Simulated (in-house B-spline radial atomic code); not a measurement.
Successive ionisation energies of francium; each step leads to the configuration of the next row (after the last: [Kr] 4d7). Dirac energy differences include first-order Breit, QED and recoil terms. NIST's values go from ground level to ground level; the uncertainty of those that are theory runs from under 0.1 % in few-electron ions to several per cent in heavy many-electron ones. Computed with an all-electron radial atomic-structure program (B-spline basis): Dirac-Hartree-Fock, average of the configuration, finite nuclei.

```json
{"ion": "Fr29+", "configuration": "[Kr] 4d10 4f12", "ionisation energy (eV)": "1077.2", "tabulated value (eV)": "1040", "computed minus tabulated (eV)": "37.2", "highest orbital": "4f7/2", "largest mean radius (bohr)": "0.38091"}
{"ion": "Fr30+", "configuration": "[Kr] 4d10 4f11", "ionisation energy (eV)": "?", "tabulated value (eV)": "?", "computed minus tabulated (eV)": "?", "highest orbital": "?", "largest mean radius (bohr)": "?"}
{"ion": "Fr31+", "configuration": "[Kr] 4d10 4f10", "ionisation energy (eV)": "1195.4", "tabulated value (eV)": "1180", "computed minus tabulated (eV)": "15.4", "highest orbital": "4f7/2", "largest mean radius (bohr)": "0.37563"}
{"ion": "Fr32+", "configuration": "[Kr] 4d10 4f9", "ionisation energy (eV)": "1256.2", "tabulated value (eV)": "1250", "computed minus tabulated (eV)": "6.2", "highest orbital": "4f7/2", "largest mean radius (bohr)": "0.373"}
{"ion": "Fr33+", "configuration": "[Kr] 4d10 4f8", "ionisation energy (eV)": "1318.1", "tabulated value (eV)": "1320", "computed minus tabulated (eV)": "-1.9", "highest orbital": "4f7/2", "largest mean radius (bohr)": "0.37039"}
{"ion": "Fr34+", "configuration": "[Kr] 4d10 4f7", "ionisation energy (eV)": "1381.0", "tabulated value (eV)": "1380", "computed minus tabulated (eV)": "1.0", "highest orbital": "4f7/2", "largest mean radius (bohr)": "0.3678"}
{"ion": "Fr35+", "configuration": "[Kr] 4d10 4f6", "ionisation energy (eV)": "1445.0", "tabulated value (eV)": "1460", "computed minus tabulated (eV)": "-15.0", "highest orbital": "4f7/2", "largest mean radius (bohr)": "0.36522"}
{"ion": "Fr36+", "configuration": "[Kr] 4d10 4f5", "ionisation energy (eV)": "1510.1", "tabulated value (eV)": "1530", "computed minus tabulated (eV)": "-19.9", "highest orbital": "4f7/2", "largest mean radius (bohr)": "0.36266"}
{"ion": "Fr37+", "configuration": "[Kr] 4d10 4f4", "ionisation energy (eV)": "?", "tabulated value (eV)": "?", "computed minus tabulated (eV)": "?", "highest orbital": "?", "largest mean radius (bohr)": "?"}
{"ion": "Fr38+", "configuration": "[Kr] 4d10 4f3", "ionisation energy (eV)": "?", "tabulated value (eV)": "?", "computed minus tabulated (eV)": "?", "highest orbital": "?", "largest mean radius (bohr)": "?"}
{"ion": "Fr39+", "configuration": "[Kr] 4d10 4f2", "ionisation energy (eV)": "1711.6", "tabulated value (eV)": "1740", "computed minus tabulated (eV)": "-28.4", "highest orbital": "4f7/2", "largest mean radius (bohr)": "0.35597"}
{"ion": "Fr40+", "configuration": "[Kr] 4d10 4f1", "ionisation energy (eV)": "1780.9", "tabulated value (eV)": "1810", "computed minus tabulated (eV)": "-29.1", "highest orbital": "4f7/2", "largest mean radius (bohr)": "0.35404"}
{"ion": "Fr41+", "configuration": "[Kr] 4d10", "ionisation energy (eV)": "2135.5", "tabulated value (eV)": "2119", "computed minus tabulated (eV)": "16.5", "highest orbital": "4d5/2", "largest mean radius (bohr)": "0.35212"}
{"ion": "Fr42+", "configuration": "[Kr] 4d9", "ionisation energy (eV)": "2200.9", "tabulated value (eV)": "2182", "computed minus tabulated (eV)": "18.9", "highest orbital": "4d5/2", "largest mean radius (bohr)": "0.35047"}
{"ion": "Fr43+", "configuration": "[Kr] 4d8", "ionisation energy (eV)": "2267.0", "tabulated value (eV)": "2247", "computed minus tabulated (eV)": "20.0", "highest orbital": "4d5/2", "largest mean radius (bohr)": "0.34884"}
```

(1) Fill in the row of Fr30+.

(2) Fill in the row of Fr37+.

(3) Fill in the row of Fr38+.

Where a p, d or f electron is removed, the computed value is a mean over both j, so it misses the tabulated one by a part of the spin-orbit splitting; averaging over terms and missing correlation add to the gap, relatively most at low charge.

Results:

(1) ionisation energy (eV): 1135.8; tabulated value (eV): 1110; computed minus tabulated (eV): 25.8; highest orbital: 4f7/2; largest mean radius (bohr): 0.37826.

(2) ionisation energy (eV): 1576.2; tabulated value (eV): 1600; computed minus tabulated (eV): -23.8; highest orbital: 4f7/2; largest mean radius (bohr): 0.36012.

(3) ionisation energy (eV): 1643.4; tabulated value (eV): 1670; computed minus tabulated (eV): -26.6; highest orbital: 4f7/2; largest mean radius (bohr): 0.35789.

Cost: 16 timed runs behind this needed 0.57 to 1.5 s of wall time each (median 0.86 s), on one thread (processor not recorded).
